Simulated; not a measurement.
Geometry optimisation, RKS PBE-D4/def2-SVP.

Input:

```yaml
crystal:
  periodic: [false, false, false]
  atoms:
    - { symbol: Si, position_ang: [-0.964572, 0.039381, 0.19873] }
    - { symbol: H, position_ang: [1.330069, 0.043467, 1.545374] }
    - { symbol: C, position_ang: [2.066021, 0.013056, 0.714696] }
    - { symbol: H, position_ang: [2.136143, -1.01903, 0.325218] }
    - { symbol: H, position_ang: [1.762906, 0.701545, -0.096482] }
    - { symbol: H, position_ang: [3.045828, 0.338482, 1.113884] }
    - { symbol: F, position_ang: [-0.596975, 1.179055, -0.939645] }
    - { symbol: Cl, position_ang: [-0.67572, -1.736656, -0.923375] }
basis:
  gaussian: { orbitals: def2-SVP }
hamiltonian:
  xc: pbe
  dispersion: d4
relax:
  f_tol: 0.03
  max_steps: 50
```

Launched with:

```bash
$ dft run input.yaml --threads 2 --pin off --max-ram 3072MiB --backend cpu --events-out ev --progress --plain --runs-dir out
```

Problem. Where does it end, and by what steps?

Solution. It converged. The force dipped under the threshold on the way, but the program's further checks kept it going. After 8 steps the energy has fallen by 0.022 eV; Si1 moved furthest, 0.23 Å.

```
step  energy less start (eV)  largest force component (eV/Å)  accepted
   0                  0.0000                           0.142       yes
   1                 -0.0166                           0.270       yes
   2                 -0.0102                           0.557        no
   3                 -0.0197                           0.021       yes
   4                 -0.0205                           0.029       yes
   5                 -0.0205                           0.151        no
   6                 -0.0212                           0.010       yes
   7                 -0.0213                           0.094       yes
   8                 -0.0217                           0.025       yes
```

```xyz
8
Properties=species:S:1:pos:R:3
Si -1.158 -0.002 0.081
H 1.493 0.089 1.667
C 2.140 0.051 0.767
H 2.057 -0.945 0.292
H 1.829 0.831 0.047
H 3.188 0.230 1.076
F -0.641 1.110 -1.023
Cl -0.803 -1.804 -0.968
```

Run time: 11 s on 2 threads of Arm Neoverse V2, on a shared host, peak memory 0.14 GiB.
